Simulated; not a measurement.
Species: Sg I. Configuration: [Rn] 5f14 6d4 7s2.

Method: scalar-relativistic Kohn-Sham, LDA (Slater exchange, Perdew-Wang correlation), spin-polarised, spherical densities, finite nucleus; open shells are filled with parallel spins first (spin-orbit coupling, left out, can overturn this in heavy ions); Fermi nuclear charge, rms radius 5.97 fm (estimated from 0.836 A^(1/3) + 0.57 fm); computed with a radial shooting solver on a logarithmic mesh with Libxc functionals.

Energy parts (eV):
part                       energy
total                 -1100302.14
kinetic                1393315.06
electron-nucleus      -2876736.14
Hartree                 399320.52
exchange-correlation    -16201.58

Orbitals (lengths in bohr, moments of r in powers of bohr; <r^-3> diverges for s and p1/2; r(90%) holds 90 % of the orbital's charge):
orbital  occ.  eigenvalue (eV)  <r^-3>  r(90%)       <r^4>
1s down     1        -165581.8       -  0.0205   8.816e-08
1s up       1        -165581.8       -  0.0205   8.816e-08
2s up       1        -32821.65       -  0.0719  0.00001115
2s down     1        -32821.58       -  0.0719  0.00001115
2p up       3        -25597.08   89150  0.0734  0.00001217
2p down     3        -25597.01   89150  0.0734  0.00001217
3s up       1        -8651.638       -   0.175   0.0003935
3s down     1        -8651.609       -   0.175   0.0003935
3p up       3        -6706.359   22900   0.189   0.0005385
3p down     3        -6706.330   22900   0.189   0.0005385
3d up       5        -5379.674    2178   0.179   0.0004272
3d down     5        -5379.625    2178   0.179   0.0004272
4s up       1        -2385.405       -   0.362    0.007462
4s down     1        -2385.346       -   0.362    0.007462
4p up       3        -1754.109    6476   0.403     0.01141
4p down     3        -1754.050    6476   0.403     0.01141
4d up       5        -1248.902   575.9   0.425     0.01390
4d down     5        -1248.835   576.0   0.425     0.01390
4f up       7        -757.9613   134.5   0.422     0.01324
4f down     7        -757.8994   134.5   0.422     0.01324
5s up       1        -578.7081       -   0.711      0.1136
5s down     1        -578.5795       -   0.711      0.1136
5p up       3        -371.5846    1771   0.821      0.2007
5p down     3        -371.4647    1771   0.821      0.2006
5d up       5        -192.8994   135.1   0.957      0.3669
5d down     5        -192.7615   135.2   0.957      0.3657
6s up       1         -90.9184       -    1.53       2.442
6s down     1         -90.1768       -    1.53       2.395
6p up       3         -40.9504   291.0    1.98       6.802
6p down     3         -39.5746   298.0    1.97       6.608
5f up       7         -29.6930   19.70    1.34       1.501
5f down     7         -29.2985   19.88    1.33       1.437
7s up       1          -7.5899       -    4.31       150.0
7s down     1          -6.0589       -    4.59       190.9
6d up       4          -4.5140   9.000    3.65       81.57
6d down     0          -2.7369   8.573    3.99       123.2
7p up       0          -1.4798   17.09    7.26        1232
7p down     0          -0.8981   11.53    8.39        2251

The highest occupied level is 6d up at -4.514 eV. The density falls to 0.001 e/bohr^3 at r = 4.79 bohr.

Run time: the run behind this needed 0.49 s (wall time) on one thread (processor not recorded).
